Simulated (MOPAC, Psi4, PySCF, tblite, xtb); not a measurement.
Dimer C2H6 ··· CH3F (SMILES CC and CF), singlet at R = 4.79 Å between the centres of mass, closest contact 2.33 Å (a random orientation, not optimised). Geometry in Å and degrees:

```
C
H 1 1.0918
H 1 1.0918 2 107.56
H 1 1.0918 2 107.56 3 115.60
C 1 1.5262 2 111.32 4 122.20
H 5 1.0918 1 111.32 2 179.98
H 5 1.0918 6 107.56 1 -122.20
H 5 1.0918 6 107.56 7 -115.60
H 4 2.3276 1 154.97 2 87.61
C 9 1.0908 4 125.24 1 146.87
F 10 1.3894 9 108.82 4 95.48
H 10 1.0907 9 110.13 11 -119.17
H 10 1.0908 12 110.13 9 121.64
```

- GFN2-xTB (tblite)
- SAPT0/jun-cc-pVDZ, frozen core (Psi4)
- revPBE/def2-TZVP, counterpoise-corrected (Psi4)
- revPBE-D3(BJ)/def2-TZVP, counterpoise-corrected (Psi4)
- PBE/def2-TZVP, counterpoise-corrected (Psi4)
- PBE-D3(BJ)/def2-TZVP, counterpoise-corrected (Psi4)
- HF/aug-cc-pVDZ, counterpoise-corrected (Psi4)
- MP2/aug-cc-pVDZ = DF-MP2/aug-cc-pVDZ, frozen core, counterpoise-corrected in Psi4
- SCS-MP2/aug-cc-pVDZ = DF-SCS-MP2/aug-cc-pVDZ, frozen core, counterpoise-corrected (Psi4 1.11)
- AM1, restricted, heats of formation (MOPAC)
- PM6, restricted, heats of formation (MOPAC)
- GFN1-xTB (xtb)
- RKS-B3LYP/6-31G* = PySCF with restricted B3LYP/6-31G*, spherical d, no counterpoise correction
- RKS-B3LYP/LANL2DZ = restricted B3LYP/LANL2DZ, no counterpoise correction (PySCF 2.14.0)
- RKS-LDA (SVWN5)/6-31G* = restricted LDA (SVWN5)/6-31G*, spherical d, no counterpoise correction (PySCF 2.14.0)
- RHF/LANL2DZ = restricted Hartree-Fock/LANL2DZ, no counterpoise correction run with PySCF

Question: What interaction energy does each level give?

Answer: 
```tsv
method	E_int / kJ/mol
RKS-LDA (SVWN5)/6-31G*	-4.10
PBE-D3(BJ)/def2-TZVP	-2.30
revPBE-D3(BJ)/def2-TZVP	-1.80
GFN1-xTB	-1.57
GFN2-xTB	-1.33
AM1	-0.79
PM6	-0.73
MP2/aug-cc-pVDZ	-0.55
PBE/def2-TZVP	-0.04
RKS-B3LYP/LANL2DZ	-0.02
SAPT0/jun-cc-pVDZ	0.08
SCS-MP2/aug-cc-pVDZ	0.19
RKS-B3LYP/6-31G*	0.60
RHF/LANL2DZ	1.96
revPBE/def2-TZVP	2.21
HF/aug-cc-pVDZ	2.62
```
